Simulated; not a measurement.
`C[SiH2][AlH][F]` + `[NH2][ZnH]` → `C[SiH2][NH][ZnH]` + `[F][AlH2]` at 500 K and 1 bar (cleavage of the Si–Al bond).

Computed with an electronic-structure code on PBE0-D4/def2-TZVP structures; ΔE is electronic, products minus reactants. CCSD(T)/CBS is the MP2 limit (def2-TZVPP, def2-QZVPP) plus CCSD(T) − MP2 in def2-TZVPP, frozen cores. This one scheme is used for every species. Scalar relativity is left out up to krypton. One conformer a species, not always the lowest.

```tsv
species	CCSD(T)/CBS energy (Eh)	H − E (kJ/mol)	S (J/(mol·K))
`C[SiH2][AlH][F]`	-672.62263	212.9	426.3
`[NH2][ZnH]`	-1834.88092	106.3	294.3
`C[SiH2][NH][ZnH]`	-2164.46335	247.7	425.8
`[F][AlH2]`	-343.06661	62.3	268.8
```

H − E and S are ideal-gas, rigid-rotor, harmonic terms from PBE0-D4/def2-TZVP, for one conformer and one mirror image of each species. 1 Eh = 2625.50 kJ/mol, R = 8.31446 J/(mol·K).

By hand: ΔE, ΔH, ΔS and ΔG.

ΔE = (-2164.46335) + (-343.06661) − (-672.62263) − (-1834.88092) = -0.02641 Eh = -69.3 kJ/mol. Δ(H − E) = 247.7 + 62.3 − 212.9 − 106.3 = -9.2, so ΔH = -78.5 kJ/mol. ΔS = 425.8 + 268.8 − 426.3 − 294.3 = -26.0 J/(mol·K). ΔG = -78.5 − 500 × (-26.0)/1000 = -65.5 kJ/mol.

By hand: the equilibrium constant, and the temperature at which ΔG would vanish if ΔH and ΔS stayed fixed.

log₁₀ K = −ΔG/(RT ln 10) = 6.8. ΔG = 0 at ΔH/ΔS = 3019 K, far beyond where these terms or the molecules hold.

ΔH outweighs TΔS. A doubt of 5 kJ/mol in ΔE shifts log₁₀ K by 0.5 here. Other conformers and mirror images would add mixing entropy, several J/(mol·K) or more a flexible species. Modes under 60 cm⁻¹, often nearly free rotors, make the harmonic entropy too high. These are equilibria of isolated gas molecules and say nothing of rates. Largest T1 diagnostic: 0.016 (customary marks: 0.02 for closed shells, 0.045 for open ones).

Wall times of runs on species here (4 to 11 atoms): PBE0-D4/def2-TZVPP single point (4 runs), 0.3 to 4.1 s each on 2 to 4 threads; PBE0-D4/def2-TZVP relaxation (4 runs), 1.4 to 52 s each on 2 to 4 threads; MP2/def2-QZVPP single point, 27 s on 2 threads; PBE0-D4/def2-TZVP vibrational analysis (4 runs), 3 s to 2.8 min each on 2 to 4 threads. They ran on various Arm Neoverse and Intel Xeon processors (where recorded). Some hosts were shared, and the program was a development build.
